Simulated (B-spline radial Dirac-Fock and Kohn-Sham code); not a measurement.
**Compton profile of Ds⁶⁹⁺**

System: darmstadtium as Ds⁶⁹⁺, [Kr] 4d5 (predicted ground configuration).

Model: the impulse approximation on relativistic Hartree-Fock (Dirac-Fock) wave functions, averaged over the configuration. Program: a radial B-spline solver. pz is in atomic units of momentum; subshell profiles are per electron, for a selection of subshells; open shells are spread over both j values by their weights.

| pz | J total | J 2s1/2 | J 4p1/2 | J 4p3/2 | J 4d5/2 |
| --- | --- | --- | --- | --- | --- |
| 0 | 1.220 | 0.0199 | 0.0475 | 0.0531 | 0.0394 |
| 0.8 | 1.216 | 0.0199 | 0.0475 | 0.0531 | 0.0394 |
| 1 | 1.214 | 0.0198 | 0.0475 | 0.0531 | 0.0394 |
| 1.2 | 1.211 | 0.0198 | 0.0475 | 0.0530 | 0.0394 |
| 1.4 | 1.208 | 0.0198 | 0.0474 | 0.0530 | 0.0394 |
| 1.6 | 1.205 | 0.0198 | 0.0474 | 0.0529 | 0.0394 |
| 1.8 | 1.200 | 0.0198 | 0.0474 | 0.0528 | 0.0394 |
| 2 | 1.196 | 0.0197 | 0.0473 | 0.0527 | 0.0394 |
| 2.5 | 1.182 | 0.0197 | 0.0470 | 0.0523 | 0.0394 |
| 3 | 1.165 | 0.0196 | 0.0466 | 0.0515 | 0.0394 |
| 4 | 1.120 | 0.0193 | 0.0449 | 0.0487 | 0.0392 |
| 5 | 1.063 | 0.0190 | 0.0421 | 0.0441 | 0.0385 |
| 7 | 0.9221 | 0.0183 | 0.0329 | 0.0310 | 0.0351 |
| 10 | 0.7016 | 0.0168 | 0.0168 | 0.0129 | 0.0241 |
| 15 | 0.4571 | 0.0137 | 0.00488 | 0.00563 | 0.00679 |
| 20 | 0.3189 | 0.0103 | 0.00428 | 0.00466 | 0.00270 |
| 30 | 0.1566 | 0.00491 | 0.00156 | 0.000819 | 0.00210 |
| 40 | 0.08303 | 0.00197 | 0.000338 | 0.000433 | 0.000861 |
| 60 | 0.02962 | 0.000497 | 0.000231 | 0.000258 | 9.79e-05 |
| 100 | 0.007788 | 0.000400 | 7.26e-05 | 3.05e-05 | 2.51e-06 |

J(0) = 1.220. The 4p3/2 subshell gives the largest part, 17 %.

Mean momentum ⟨p⟩ by subshell (a.u.): 1s1/2 167, 2s1/2 58.9, 2p1/2 75.1, 2p3/2 51.3, 3s1/2 28.1, 3p1/2 33.3, 3p3/2 26.4, 3d3/2 31.4, 3d5/2 29.8, 4s1/2 16.6, 4p1/2 18.7, 4p3/2 16.1, 4d3/2 18.2, 4d5/2 17.6.

Values without a named source are computed, but for edge energies of neutral atoms, which are taken from tables.
